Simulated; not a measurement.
The gradient vanishes at this geometry of [In(OH)2]+ (point group C2h).

```xyz
5

In     0.0000     0.0000     0.0000
O      1.9144     0.0000    -0.0429
H      2.3254     0.0000     0.8484
O     -1.9144     0.0000     0.0429
H     -2.3254     0.0000    -0.8484
```
Charge +1, spin multiplicity 1.

Question: A frequency calculation with PBE-D3(BJ)/def2-TZVP with def2 ECPs, restricted as run follows. What does it show?

Answer: First-order saddle, 162i cm⁻¹. Harmonic wavenumbers (cm⁻¹): 162i, 139, 157, 590, 710, 891 (the lowest ones). The lowest imaginary mode moves mainly H3, H5. Stepping along it and relaxing lowers the energy by 0.63 kcal/mol: the bonds are kept, in a shape that is bent, 168° (that point against this one: sorted bond angles differing by up to 12°), and the point group is then C2 (minimum). The finite-difference Hessian keeps the D3 coordination weights fixed.
